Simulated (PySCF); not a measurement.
TDDFT excited states: C3H13AlBNO2

C3H13AlBNO2.
Atom-mapped SMILES: `[CH3:1][N+:2]([CH3:3])([AlH3-:4])[CH2:5][B:6]([OH:7])[OH:8]` (hydrogens: H9, H10, H11 on C1; H12, H13, H14 on C3; H15, H16, H17 on Al4; H18, H19 on C5; H20 on O7; H21 on O8)

Cartesian coordinates in Å at the PBE0-D3(BJ)/def2-SVP level; atoms count from 1:
```xyz
21
C3H13AlBNO2 angstrom
C     -1.3226    1.0307    1.2458
N     -0.5116    0.4217    0.1997
C     -1.0910    0.6920   -1.1109
Al    -0.5949   -1.8661    0.6025
C      0.8851    0.8524    0.2650
B      1.7843   -0.1953   -0.4974
O      1.1246   -1.3772   -0.7092
O      3.0693   -0.0753   -0.8921
H     -1.3593    2.1315    1.1407
H     -0.9060    0.7692    2.2284
H     -2.3424    0.6250    1.1913
H     -0.4912    0.2126   -1.8978
H     -2.1045    0.2692   -1.1502
H     -1.1418    1.7786   -1.3172
H     -0.2166   -3.3451    0.0317
H      0.0815   -1.5628    2.0402
H     -2.1851   -1.6396    0.3863
H      1.0157    1.9046   -0.0600
H      1.2045    0.8083    1.3220
H      1.6163   -2.1454   -1.0270
H      3.4620    0.7823   -0.7042
```

The calculation used TDDFT PBE0/def2-SVPD, vertical, gas phase, core orbitals frozen in the response in PySCF 2.14.0, density-fitted response routines.

| state | λ (nm) | E (eV) | f | main configurations (H = HOMO, L = LUMO) |
| --- | --- | --- | --- | --- |
| S1 | 245.4 | 5.05 | 0.015 | H→L (95%) |
| S2 | 223.3 | 5.55 | 0.0032 | H→L+1 (95%) |
| S3 | 215.5 | 5.75 | 0.010 | H-1→L (95%) |
| S4 | 213.5 | 5.81 | 0.016 | H→L+2 (81%) |
| S5 | 202.5 | 6.12 | 0.032 | H→L+3 (61%), H→L+4 (25%), H→L+2 (9%) |
| S6 | 198.3 | 6.25 | 0.0001 | H-1→L+1 (95%) |
| S7 | 195.4 | 6.34 | 0.031 | H→L+4 (58%), H→L+3 (27%) |
| S8 | 189.3 | 6.55 | 0.0049 | H-2→L (93%) |
| S9 | 188.7 | 6.57 | 0.0086 | H-1→L+2 (80%) |
| S10 | 182.2 | 6.80 | 0.027 | H-1→L+3 (66%), H-1→L+4 (11%) |

Triplets (Tamm–Dancoff): T1 4.95 eV, H→L (85%), H→L+2 (8%); T2 5.49 eV, H→L+1 (92%); T3 5.58 eV, H→L+2 (47%), H→L+4 (14%), H→L+3 (12%); T4 5.66 eV, H-1→L (85%).

The lowest singlet lies at 5.05 eV (245 nm, ultraviolet) and is weak; its leading configuration is HOMO→LUMO (95%). The largest oscillator strength of a single state is 0.032. Löwdin shares by element: HOMO hydrogen 47% or more, aluminium 31%, nitrogen 7% (atoms not listed hold the other 15%); LUMO boron 35%, oxygen 24%, hydrogen 14% or more (atoms not listed hold the other 26%). Of the 10 states listed, 6 reach f = 0.01 and 1 stays under 0.0005. Weighted by f, the mean energy of these states is 6.15 eV. The oscillator strengths of these states sum to 0.148; summed over the whole spectrum of an exact calculation they would give the number of electrons, 72 (Thomas–Reiche–Kuhn). All these states lie below the vertical ionisation energy of 8.23 eV (ΔSCF). The window holds the lowest 10 singlets.

One conformer stands for the species.

Run time: the TDDFT PBE0/def2-SVPD run behind this (21 atoms in its input) needed 6.3 min on one thread of Arm Neoverse V1, with a peak memory of 1.1 GiB. The host was shared with other jobs, which can slow a run.
